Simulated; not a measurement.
Question: Coherent X-ray form factor from a spherical all-electron density. Calculated with a radial shooting solver on a logarithmic mesh with Libxc functionals: Dirac Kohn-Sham, PBE, spin-unpolarised, spherical densities, finite nucleus; Fermi nuclear charge, rms radius of each element as measured or else 0.836 A^(1/3) + 0.57 fm.

sin(theta)/lambda (1/angstrom)  f0 (electrons)
0.05                                    73.806
0.1                                     73.229
0.15                                    72.289
0.2                                     71.012
0.25                                    69.437
0.3                                     67.608
0.4                                     63.383
0.5                                     58.738
0.6                                     54.029
0.8                                     45.403
1                                       38.474
1.25                                    31.921
1.5                                     26.870
2                                       19.616

The species is in the configuration that NIST lists as its ground one. Which atom or ion scatters so?

Answer: The californium ion Cf24+, [Xe] 4f14 5d6. Extrapolating in s^2 from the first two rows gives f0(0) = 74.0, near the electron count 74; among species with that count, the fall with angle is slower the higher Z, and the table is that of Z = 98; from so few rows the species is fixed only to a neighbour or two.

The run behind this took 0.14 s (wall time) on one thread (processor not recorded).
